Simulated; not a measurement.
Values are calculated unless marked as measured or tabulated.
V+, 22 electrons, occupied as [Ne] 3s1.75 3p6 3d4 4d0.25 (fractional occupations, a model configuration). Level of theory: Dirac Kohn-Sham, exchange-only PBE, spin-unpolarised, spherical densities, point nucleus; open shells fill j = l - 1/2 first (a radial shooting solver on a logarithmic mesh with Libxc functionals).

Normalised radial functions P(r) = r R(r) (large component), r in bohr:

```
   r/bohr * 3s1/2, o 4d3/2 (the largest magnitude, 1.14, reaches the edge; | marks zero, & curves that meet)
 0.003944                             o *
 0.005303                             o  *
  0.00713                             o   *
 0.009585                             o   *
  0.01289                             o    *
  0.01733                             o      *
   0.0233                             o      *
  0.03132                             o       *
  0.04211                             o       *
  0.05707                             o     *
  0.07673                             o *
   0.1032                          *  o
   0.1387                    *        o
   0.1865               *             |o
   0.2507                *            |o
   0.3371                        *    | o
   0.4532                             |  o     *
   0.6093                             |   o                 *
   0.8191                             |   o                      *
    1.101                             |   o                 *
    1.481                             |  o         *
    1.991                             |o   *
    2.676                           o |*
    3.598                        o    *
    4.838                     o       *
    6.505                    o        *
    8.745                     o       *
    11.76                        o    *
    15.81                           o *
    21.25                             &
```

3s1/2: eigenvalue -74.610 eV, 2 radial nodes at r = 0.0870, 0.379 bohr, <r> = 0.953 bohr, 90 % of the charge inside 1.43 bohr. 4d3/2: eigenvalue -2.717 eV, 1 radial node at r = 2.13 bohr, <r> = 7.38 bohr, 90 % of the charge inside 11.2 bohr.

Cost: the run behind this took 0.11 s of wall time on one thread (processor not recorded).
